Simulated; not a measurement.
Reaction (cleavage of the Si–Sb bond): `[SiH3][SbH][Cl]` + `C=C[Si](N)(O)F` → `C=C[Si](N)(F)O[SiH3]` + `[Cl][SbH2]`

Computed with an electronic-structure code on PBE0-D4/def2-TZVP structures; ΔE is electronic, products minus reactants. CCSD(T)/CBS is the MP2 limit (def2-TZVPP, def2-QZVPP) plus CCSD(T) − MP2 in def2-TZVPP, frozen cores. DFT in def2-TZVPP. def2 core potentials past Kr. For Sb outer-core shells are correlated without core-valence functions, which leaves a few kJ/mol of doubt a bond. Each species was taken in one conformer, which may not be the lowest.

`[SiH3][SbH][Cl]`:

```xyz
7

Si    0.407    0.003   -0.909
Sb    0.117   -0.706    1.560
Cl   -0.457    1.489    2.238
H     1.657    0.796   -1.023
H    -0.754    0.811   -1.356
H     0.529   -1.222   -1.746
H    -1.500   -1.171    1.235
```

`C=C[Si](N)(O)F`:

Z-matrix (Å, degrees):
```
Si
C 1 1.847
O 1 1.636 2 114.8
N 1 1.700 2 109.3 3 123.0
F 1 1.596 2 106.9 3 -113.1
C 2 1.331 1 123.4 3 -102.1
H 2 1.089 1 118.5 3 77.1
H 3 0.958 1 116.7 2 59.0
H 4 1.008 1 119.7 2 -165.0
H 4 1.007 1 120.6 2 49.6
H 6 1.086 2 121.5 1 -0.5
H 6 1.087 2 122.3 1 179.4
```

`C=C[Si](N)(F)O[SiH3]`:

Z-matrix (Å, degrees):
```
Si
C 1 1.843
F 1 1.598 2 111.0
N 1 1.694 2 110.4 3 -116.8
O 1 1.626 2 108.8 3 116.5
C 2 1.331 1 123.2 3 -122.2
H 2 1.089 1 118.5 3 58.7
H 4 1.006 1 120.7 2 -47.4
H 4 1.007 1 121.4 2 162.2
Si 5 1.633 1 149.9 2 -92.0
H 6 1.086 2 122.2 1 -179.4
H 6 1.086 2 121.6 1 0.6
H 10 1.485 5 109.0 1 -130.3
H 10 1.487 5 109.0 1 110.7
H 10 1.485 5 110.9 1 -9.7
```

`[Cl][SbH2]`:

Cartesian coordinates in Å:
```
Cl 0.907 1.513 -0.779
Sb 0.150 -0.085 0.777
H 0.425 -1.420 -0.260
H -1.482 -0.009 0.261
```

CCSD(T)/CBS gives -67.0 kJ/mol.

Question: Another level gave -70.6 kJ/mol. Which?
A. MP2/def2-TZVPP
B. CCSD/def2-TZVPP
C. r2SCAN/def2-TZVPP
D. PBE0/def2-TZVPP

Answer: A. MP2/def2-TZVPP -70.6, r2SCAN -64.1, PBE0 -54.6, CCSD/def2-TZVPP -76.6 kJ/mol.

Largest T1 diagnostic among the species: 0.013.

In def2-TZVPP, CCSD(T) changes the Hartree–Fock value by +24.4 kJ/mol (the triples alone add +4.1 kJ/mol) and MP2 changes it by +26.3 kJ/mol. From PBE to PBE0 (25 % exact exchange), in def2-TZVPP and without D4, ΔE moves by −8.0 kJ/mol.

CCSD(T)/CBS has its own doubt, a few kJ/mol and more with outer-core shells, so smaller differences from it don't rank the levels.

Wall-clock times of runs on species here (4 to 15 atoms): PBE0-D4/def2-TZVPP single point (4 runs), 0.9 to 4.2 s each on 2 to 4 threads, plus one NVIDIA H100 GPU for one of the runs; CCSD(T)/def2-TZVPP single point (4 runs), 4.5 s to 6.5 min each on 2 to 4 threads, plus one NVIDIA H100 GPU for one of the runs; CCSD(T)/def2-QZVPP single point, 24 s on 2 threads; PBE0-D4/def2-TZVP vibrational analysis (3 runs), 16 s to 3.8 min each on 2 to 4 threads. They ran on AMD EPYC 7R13 or AMD EPYC 9R45 (where recorded). Some hosts and some GPUs were shared, so the times are rough. The program was a development build.
